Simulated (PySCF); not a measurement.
B(H)3(PH3) cation (BH₆P), SMILES B.P (of its parts, which are bonded in the computed structure), charge +1, multiplicity 2.

The structure is a stationary point at B3LYP-D3(BJ)/def2-TZVP. The geometry has at least one imaginary mode, so it is a saddle point at that level. The multiplicity is an assumed one; other spin states were not compared. The isomer is the one that the SMILES or the coordinates give; other isomers of the formula were not compared.

Two levels are set side by side: PBE/def2-TZVPD (PySCF) and B3LYP/def2-TZVPD (PySCF). Same geometry, gas phase. Differences are taken from unrounded values.

| quantity | B3LYP | PBE | PBE minus B3LYP |
|---|---|---|---|
| α-spin orbital gap (eV) | 8.01 | 6.24 | -1.77 |
| β-spin orbital gap (eV) | 5.02 | 3.24 | -1.78 |
| mean polarisability (bohr³) | 39.6 | 40.4 | 0.8 |

Rough cost on one machine, each run with all the roots and properties that it gave: B3LYP against PBE within a factor of 2.
